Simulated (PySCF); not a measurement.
**Electron correlation in Mg (magnesium, neutral)**

[Ne] 3s1 4s1, high-spin 3S determinant (an excited configuration). Computed with PySCF 2.14 in aug-cc-pCVTZ-DK (8s7p5d3f, 75 functions), with scalar relativity by spin-free X2C-1e. Frozen: 1s2; 10 electrons correlated.

| level | correlation energy (mhartree) |
| --- | --- |
| CCSD | -272.00 |
| (T) | -2.31 |
| CCSD(T) | -274.31 |

Diagnostics: T1 = 0.0090, D1 = 0.0384, largest double amplitude 0.055.

**Question.** Is a single reference adequate?

**Answer.** Yes: T1 lies below 0.03 and no double amplitude reaches 0.07.
